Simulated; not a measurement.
Values are calculated unless marked as measured or tabulated.
All-electron atom: Fl in [Rn] 5f14 6d10 7s1 7p3 (a chosen configuration; the ground configuration is not known). Code: a radial shooting solver on a logarithmic mesh with Libxc functionals. Model: Dirac Kohn-Sham, PBE, spin-unpolarised, spherical densities, point nucleus; open shells fill j = l - 1/2 first.

Radial electron density D(r) = 4 pi r^2 rho(r):

```
   r/bohr * D(r) (the largest magnitude, 237, reaches the edge; | marks zero)
0.0007229 |               *
0.0008483 |                 *
 0.001004 |                    *
 0.001178 |                       *
 0.001393 |                          *
 0.001635 |                              *
 0.001934 |                                  *
 0.002269 |                                     *
 0.002685 |                                         *
  0.00315 |                                            *
 0.003727 |                                               *
 0.004373 |                                                *
 0.005173 |                                                 *
 0.006071 |                                                *
 0.007182 |                                              *
 0.008428 |                                            *
  0.00997 |                                          *
   0.0117 |                                        *
  0.01384 |                                        *
  0.01624 |                                         *
  0.01921 |                                             *
  0.02255 |                                                 *
  0.02667 |                                                    *
   0.0313 |                                                     *
  0.03702 |                                                  *
  0.04345 |                                              *
  0.05139 |                                            *
  0.06031 |                                              *
  0.07135 |                                                   *
  0.08372 |                                                      *
  0.09904 |                                                    *
   0.1162 |                                             *
   0.1375 |                                      *
   0.1613 |                                      *
   0.1909 |                                          *
    0.224 |                                         *
   0.2649 |                                 *
   0.3109 |                       *
   0.3678 |                 *
   0.4316 |                 *
   0.5106 |                 *
   0.5992 |               *
   0.7088 |           *
   0.8318 |       *
   0.9839 |     *
    1.155 |    *
    1.366 |  *
    1.603 | *
    1.896 | *
    2.225 |*
    2.632 |*
    3.089 *
    3.654 *
    4.288 *
    5.072 *
    5.952 *
    7.041 *
    8.263 *
    9.775 *
    11.47 *
    13.57 *
```

D(r) has 5 maxima, at r = 0.00513, 0.0296, 0.0864, 0.205, 0.471 bohr, and minima at 0.0130, 0.0522, 0.149, 0.402 bohr, inside which lie 2.29, 10.49, 30.25, 63.76 electrons.

Run time: the run behind this took 0.27 s of wall time on one thread (processor not recorded).
